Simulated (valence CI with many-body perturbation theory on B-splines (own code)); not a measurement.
Values are calculated unless marked as measured or tabulated.
Run record, Md20+

The program does CI of the valence electrons with many-body perturbation theory for a frozen closed Dirac-Fock core.

Command, and the settings that its task file holds:

```sh
python run_cv.py task.json out
```

```
atom Md  Z=101  mass_number=258  rms_radius_fm=5.8921
core [Xe] 4f14 5d10
valence 5s3
avg = 1
basis = S
breit = 1
cap = 10000
capref = 1200
cscale = 1
de = 0.0
dress = 0
eps = 2e-08
h = 0.27
hh = 1
l2 = 3
lcore = 6
maxit = 60
n2 = 5
natural = 1
nlev = 21
nno = [2, 2, 3, 3, 2]
nroot = 26
nsp = [3, 3, 2, 2, 0]
pt2 = 1
qed = 1
rpa = 1
s1 = 1
s2 = 1
s3 = 1
screen = 1
tol = 2e-05
```

Problem. What became of the run, and why?

Solution. It gave no result: a shell was given more electrons than it holds. The program said: "a valence shell holds more than 4l+2 electrons".
